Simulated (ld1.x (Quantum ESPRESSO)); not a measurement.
# Cutoff test, W (Z = 74), ultrasoft

- Element: tungsten
- Generator: ld1.x (Quantum ESPRESSO) 7.5
- Type: ultrasoft
- Functional: PBE
- Relativity: scalar-relativistic
- Frozen core: [Kr] 4d10
- Valence charge: 28
- Reference configuration: 4f13.5 5s2 5p6 5d4.5 6s2 6p0
- Partial waves: 5s (bound): rcut 1.35, rcutus 1.50 bohr; 6s (bound): rcut 1.35, rcutus 1.50 bohr; 5p (bound): rcut 1.85, rcutus 2.50 bohr; 6p (bound, empty): rcut 1.85, rcutus 2.50 bohr; 5d (bound): rcut 1.32, rcutus 1.40 bohr; 5d channel at 0.6 Ry: rcut 1.32, rcutus 1.40 bohr; 4f (bound): rcut 0.85, rcutus 1.05 bohr; 4f channel at 1.1 Ry: rcut 0.85, rcutus 1.05 bohr
- Local potential: all-electron potential smoothed inside 2.20 bohr (lloc = -1)
- Core correction: Bessel-smoothed model core inside 0.55 bohr
- Augmentation charge: PSQ, radius 0.75 bohr

The pseudo-atom Hamiltonian at the reference potential is diagonalised in spherical Bessel functions j_l(qr) that vanish at 20 bohr, with q² up to the cutoff. All-electron valence levels (Ry): 5s -5.9587, 6s -0.4243, 5p -3.2838, 6p -0.0985, 5d -0.3664, 4f -2.7656.

**Question.** How do the lowest levels (Ry) of each channel move with the cutoff, and are there ghosts?

**Answer.**

```json
{"cutoff (Ry)": "8", "s #1": "-5.4577", "s #2": "-0.3555", "p #1": "-2.9021", "p #2": "-0.0976", "p #3": "0.0503", "d #1": "-0.0572", "d #2": "0.0699", "f #1": "0.1103", "Σ f·Δε (mRy)": "43646.1"}
{"cutoff (Ry)": "25", "s #1": "-5.9570", "s #2": "-0.4232", "p #1": "-3.2838", "p #2": "-0.0985", "p #3": "0.0502", "d #1": "-0.3307", "d #2": "0.0610", "f #1": "0.1102", "Σ f·Δε (mRy)": "38991.6"}
{"cutoff (Ry)": "50", "s #1": "-5.9586", "s #2": "-0.4243", "p #1": "-3.2838", "p #2": "-0.0985", "p #3": "0.0502", "d #1": "-0.3661", "d #2": "0.0605", "f #1": "-1.7320", "Σ f·Δε (mRy)": "13956.6"}
{"cutoff (Ry)": "100", "s #1": "-5.9587", "s #2": "-0.4243", "p #1": "-3.2838", "p #2": "-0.0985", "p #3": "0.0502", "d #1": "-0.3664", "d #2": "0.0605", "f #1": "-2.7382", "Σ f·Δε (mRy)": "371.0"}
{"cutoff (Ry)": "180", "s #1": "-5.9587", "s #2": "-0.4243", "p #1": "-3.2838", "p #2": "-0.0985", "p #3": "0.0502", "d #1": "-0.3665", "d #2": "0.0605", "f #1": "-2.7647", "Σ f·Δε (mRy)": "13.5"}
{"cutoff (Ry)": "400", "s #1": "-5.9587", "s #2": "-0.4243", "p #1": "-3.2838", "p #2": "-0.0985", "p #3": "0.0502", "d #1": "-0.3665", "d #2": "0.0605", "f #1": "-2.7657", "Σ f·Δε (mRy)": "0.0"}
```

Result: no extra level below or beside the all-electron valence levels (s, p, d, f tested); 10 mRy is reached at 200 Ry and 1 mRy at 300 Ry.

Test run stopped at test 1 of 7 (negative rho).

The calculation behind this took 2 s on one thread (processor not recorded).
